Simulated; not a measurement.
Basis-set series for `C[Si]1([SiH2]F)[AlH][GaH]1`. Total charge 0; spin multiplicity 1. All single points use the PBE0-D4/def2-TZVP geometry. It is one conformer, not always the lowest.

```
functional       basis  functions  energy (Eh)  HOMO (eV)  LUMO (eV)
   PBE0-D4    def2-SVP        149  -2887.10520      -6.04      -2.04
   PBE0-D4  def2-TZVPP        334  -2887.81759      -6.04      -2.07
   ωB97M-V    def2-SVP        149  -2887.61739      -7.84      -0.30
   ωB97M-V  def2-TZVPP        334  -2888.33307      -7.86      -0.37
```

Problem. Give the rows for def2-QZVPP. (Best estimate.)

Solution. The calculation gave: 
```tsv
functional	basis	functions	energy (Eh)	HOMO (eV)	LUMO (eV)
PBE0-D4	def2-QZVPP	623	-2887.89503	-6.05	-2.09
ωB97M-V	def2-QZVPP	623	-2888.40772	-7.87	-0.45
```

Scalar relativity is left out up to krypton.

All numbers were calculated with an electronic-structure code.

Wall times of runs on this molecule (13 atoms): PBE0-D4/def2-TZVPP single point, 2.4 s; PBE0-D4/def2-TZVP vibrational analysis, 1.7 min. They ran on one NVIDIA H100 GPU, with 2 threads of AMD EPYC 7R13. The hosts and some GPUs were shared, and the program was a development build.
